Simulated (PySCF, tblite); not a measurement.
Isomers of C5H9FSi2, one GFN2-xTB conformer each. Single-point energies are computed at PBE0/pcSseg-1 (PySCF, gas phase, no added dispersion term), electronic only.

```tsv
SMILES	GFN2-xTB relative energy (kcal/mol)
CC1=C[SiH2]C=C[Si@@H]1F	0.0
C#C[C@@H]1CC[SiH2][Si@H]1F	7.5
C#C[Si@@H]1C[SiH2][C@H](F)C1	53.9
C#C[SiH2][Si@H]1C[C@@H](F)C1	62.9
```

Conformers: `[CH3:1][C:2]1=[CH:3][SiH2:4][CH:5]=[CH:6][Si@@H:7]1[F:8]` with C2–C3–Si4–C5 18°, C3–Si4–C5–C6 -18°, C5–C6–Si7–F8 137°, C1–C2–Si7–C6 161°; `[CH:1]#[C:2][C@@H:3]1[CH2:4][CH2:5][SiH2:6][Si@H:7]1[F:8]` with C2–C3–C4–C5 -70°, C3–C4–C5–Si6 -54°, C4–C5–Si6–Si7 29°, C5–Si6–Si7–F8 -112°; `[CH:1]#[C:2][Si@@H:3]1[CH2:4][SiH2:5][C@H:6]([F:7])[CH2:8]1` with C2–Si3–C4–Si5 -122°, Si3–C4–Si5–C6 -14°, C4–Si5–C6–F7 158°, Si5–C6–C8–Si3 -42°; `[CH:1]#[C:2][SiH2:3][Si@H:4]1[CH2:5][C@@H:6]([F:7])[CH2:8]1` with C2–Si3–Si4–C5 108°, Si3–Si4–C5–C6 126°, Si4–C5–C6–F7 -135°, C5–C6–C8–Si4 14°, Si3–Si4–C8–C6 -126°.

**Question.** What does PBE0/pcSseg-1 give for the same structures?

**Answer.** 
| SMILES | PBE0/pcSseg-1 E (Eh) | PBE0/pcSseg-1 (kcal/mol) | GFN2-xTB (kcal/mol) | point group |
| --- | --- | --- | --- | --- |
| CC1=C[SiH2]C=C[Si@@H]1F | -874.17990 | 0.0 | 0.0 | C1 |
| C#C[C@@H]1CC[SiH2][Si@H]1F | -874.13596 | 27.6 | 7.5 | C1 |
| C#C[Si@@H]1C[SiH2][C@H](F)C1 | -874.09378 | 54.0 | 53.9 | C1 |
| C#C[SiH2][Si@H]1C[C@@H](F)C1 | -874.06270 | 73.5 | 62.9 | C1 |

Both levels put the same isomer lowest; measured from each level's own lowest isomer, the values differ by up to 20.1 kcal/mol (C#C[C@@H]1CC[SiH2][Si@H]1F: 7.5 against 27.6). As drawn, the lowest has an Si–F bond and a C=C bond outside aromatic rings, which the highest lacks; the highest has a four-membered ring, a C≡C bond and an Si–Si bond, which the lowest lacks.

**Question.** Which frontier levels, dipoles and rotational constants go with these structures?

**Answer.** 
| SMILES | HOMO (eV, PBE0/pcSseg-1) | LUMO (eV) | dipole (D) | A, B, C (MHz) |
| --- | --- | --- | --- | --- |
| CC1=C[SiH2]C=C[Si@@H]1F | -7.83 | -1.22 | 1.32 | 2005, 1253, 817.1 |
| C#C[C@@H]1CC[SiH2][Si@H]1F | -7.35 | -0.72 | 1.61 | 1715, 1273, 943.9 |
| C#C[Si@@H]1C[SiH2][C@H](F)C1 | -8.03 | -0.28 | 2.07 | 2446, 869.9, 729.8 |
| C#C[SiH2][Si@H]1C[C@@H](F)C1 | -7.78 | -0.72 | 1.83 | 4049, 577.4, 564.0 |

**Question.** What happens when harmonic zero-point energies from GFN2-xTB frequencies are added?

**Answer.** 
```
                      SMILES  ZPE (kcal/mol)  electronic (kcal/mol)  with ZPE (kcal/mol)
     CC1=C[SiH2]C=C[Si@@H]1F            74.2                    0.0                  0.0
  C#C[C@@H]1CC[SiH2][Si@H]1F            74.5                   27.6                 27.9
C#C[Si@@H]1C[SiH2][C@H](F)C1            73.3                   54.0                 53.2
C#C[SiH2][Si@H]1C[C@@H](F)C1            73.3                   73.5                 72.6
```

The zero-point energies span 1.2 kcal/mol. The order is unchanged.

Wall-clock times with 17 atoms in the input: PBE0/pcSseg-1 NMR shielding in PySCF (4 runs), 35 s to 2.1 min each. They ran on one thread of various Arm Neoverse and Intel Xeon processors. The times give a sense of scale. The hosts were shared, so the times are rough.
